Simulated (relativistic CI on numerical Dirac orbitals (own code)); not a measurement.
## Electric-dipole transitions in Np³⁺

These numbers are calculated, not measured: Dirac-Coulomb-Breit CI, separate exchange-only KLI orbitals for each configuration, QED by a radiative potential, valence Slater integrals scaled by 0.85, P86 correlation estimate, and configurations built on the next ion tied to the tabulated ionisation energy (semi-empirical) (own radial code, finite nucleus).

Configuration list (outside the closed core [Xe] 4f14 5d10 6s2): 5f⁴6p⁶, 5f³6p⁶6d, 5f³6p⁶7s, 5f³6p⁶7p, 5f³6p⁶7d, 5f³6p⁶8s, 5f³6p⁶6f, 5f³6p⁶7f, 5f²6p⁶6d², 5f²6p⁶6d7s, 5f³6p⁶5g, 5f²6p⁶7s², 5f²6p⁶6d7p, 5f²6p⁶6d6f, 5f²6p⁶6f², 5f³6p⁶8p, 5f²6p⁶7s7p, 5f⁵6p⁵, 5f³6p⁶8d, 5f³6p⁶8f, 5f²6p⁶7p², 5f²6p⁶6f7s. Levels of other configurations are missing.

```csv
λ vac (Å),Lower,Upper,A (s⁻¹),E lower (cm⁻¹),E upper (cm⁻¹)
1733.9,5f⁴6p⁶ ⁵I5 [2],5f³6p⁶6d ⁵H°4 [199],4.99e+07,3497.0,61170.4
1743.7,5f⁴6p⁶ ⁵I4 [1],5f³6p⁶6d ⁵H°3 [164],5.38e+07,0.0,57349.6
1749.1,5f⁴6p⁶ ⁵I7 [5],5f³6p⁶6d ³H°6 [253],4.49e+07,9458.9,66630.9
1800.0,5f⁴6p⁶ ⁵I5 [2],5f³6p⁶6d ³F°4 [183],4.70e+07,3497.0,59052.6
1815.5,5f⁴6p⁶ ⁵I6 [3],5f³6p⁶6d ⁵H°5 [204],4.86e+07,6684.3,61767.0
1836.6,5f⁴6p⁶ ³K6 [13],5f³6p⁶6d ³I°5 [291],1.03e+08,15217.8,69667.5
1849.8,5f⁴6p⁶ ³K6 [13],5f³6p⁶6d ³I°5 [285],8.17e+07,15217.8,69278.6
1899.3,5f⁴6p⁶ ⁵I8 [8],5f³6p⁶6d ³I°7 [233],1.21e+08,11921.0,64571.2
1901.9,5f⁴6p⁶ ³L7 [16],5f³6p⁶6d ³H°6 [286],6.92e+07,16699.7,69279.4
1904.7,5f⁴6p⁶ ⁵I5 [2],5f³6p⁶7s ⁵I°4 [152],3.80e+07,3497.0,55998.3
1924.3,5f⁴6p⁶ ³M8 [17],5f³6p⁶6d ⁵H°7 [298],2.05e+08,18509.4,70476.6
1927.2,5f⁴6p⁶ ⁵I7 [5],5f³6p⁶6d ⁵H°6 [201],1.58e+08,9458.9,61348.6
1933.4,5f⁴6p⁶ ⁵I6 [3],5f³6p⁶6d ⁵H°5 [174],8.37e+07,6684.3,58406.3
1935.5,5f⁴6p⁶ ³L7 [16],5f³6p⁶6d ³I°6 [273],1.84e+08,16699.7,68366.8
1958.0,5f⁴6p⁶ ⁵I8 [8],5f³6p⁶6d ⁵H°7 [218],1.47e+08,11921.0,62994.4
1958.8,5f⁴6p⁶ ⁵I7 [5],5f³6p⁶6d ⁵G°6 [191],6.74e+07,9458.9,60510.6
1959.4,5f⁴6p⁶ ⁵I4 [1],5f³6p⁶6d ⁵H°3 [122],2.00e+08,0.0,51037.1
1971.5,5f⁴6p⁶ ⁵I5 [2],5f³6p⁶6d ⁵H°4 [140],1.26e+08,3497.0,54220.3
1974.1,5f⁴6p⁶ ³M8 [17],5f³6p⁶6d ⁵H°7 [284],6.77e+07,18509.4,69166.1
1978.7,5f⁴6p⁶ ⁵I6 [3],5f³6p⁶6d ⁵H°5 [159],1.01e+08,6684.3,57223.7
```

Terms are leading LS components. Brackets give the number of a level in order of energy, since labels repeat. The list gives strong lines, with weight on those to low levels, without configurations that were not tied to measured data, without lines whose two gauges differ by over a factor of 2.5, among the lowest 300 of 9177 levels, so that lines to higher ones, which can be the strongest, are missing, and without lines across small gaps between configurations, and without 8 lines that miss the measured interval by over 3.5 %, start from a term whose rates miss tabulated ones by over 60 %, have gauges far apart or, lacking measured levels, span too small a gap for the errors found; lines with a level outside our table were not tested and can miss by more. Levels whose partners in the same complex of configurations lie outside the list can be far off, and so can their lines. Rates are taken at the computed energies, electric ones in the length gauge.

Configurations that consist of the next ion and one excited electron were tied to the tabulated ionisation energy; Rydberg ones are usually within 1,000 to 3,000 cm⁻¹ and the lowest ones within about 6,000 (9,000 in d shells), while levels on excited terms of the next ion carry the error of that term, and the other configurations can be misplaced by 10,000 cm⁻¹ or more. Rates follow the energies as ν³ (E1, M1) or ν⁵ (E2), so rates, branching and lifetimes can be off by large factors. The fine structure of a lone outer electron comes out too small, for d and f at times inverted, and misplaced configurations move strength between like terms.

LS names give the leading component of a level, which can be under half, so a name can repeat, a term be missing and a line seem to break the LS rules.

The run behind this took 32 s of wall time on one thread (processor not recorded).
